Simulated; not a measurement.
Q: The mean radii <r> (bohr) of the occupied orbitals of an atom or ion are listed with their occupations. All-electron calculation, Dirac Kohn-Sham, OLYP, spin-unpolarised, spherical densities, point nucleus. Program: a radial shooting solver on a logarithmic mesh with Libxc functionals.

| orbital | occ. | <r> |
|---|---|---|
| 1s1/2 | 2 | 0.01237 |
| 2s1/2 | 2 | 0.05106 |
| 2p1/2 | 2 | 0.04099 |
| 2p3/2 | 4 | 0.05208 |
| 3s1/2 | 2 | 0.1334 |
| 3p1/2 | 2 | 0.1249 |
| 3p3/2 | 4 | 0.1448 |
| 3d3/2 | 4 | 0.1243 |
| 3d5/2 | 6 | 0.1301 |
| 4s1/2 | 2 | 0.2883 |
| 4p1/2 | 2 | 0.2857 |
| 4p3/2 | 4 | 0.3239 |
| 4d3/2 | 4 | 0.3180 |
| 4d5/2 | 6 | 0.3291 |
| 4f5/2 | 6 | 0.3128 |
| 4f7/2 | 8 | 0.3181 |
| 5s1/2 | 2 | 0.5890 |
| 5p1/2 | 2 | 0.6083 |
| 5p3/2 | 4 | 0.6892 |
| 5d3/2 | 4 | 0.7573 |
| 5d5/2 | 6 | 0.7853 |
| 6s1/2 | 2 | 1.303 |
| 6p1/2 | 2 | 1.456 |
| 6p3/2 | 4 | 1.735 |
| 5f5/2 | 4.28571 | 1.171 |
| 7s1/2 | 2 | 4.009 |
| 5f7/2 | 5.71429 | 1.223 |

Name the element and its charge. Open shells, if any, are shared by 2j + 1.

A: Z = 98, californium, charge 0: Cf in [Rn] 5f10 7s2. The 1s radius gives Z: for a bare nucleus <r> = (2 gamma + 1)/(2Z) with gamma = sqrt(1 - (Z/c)^2), 0.01223 bohr for Z = 98, and screening makes it slightly larger (0.01237 here). The occupations add up to 98, and the charge is Z minus that.

Run time: the run behind this took 0.34 s on one thread (processor not recorded).
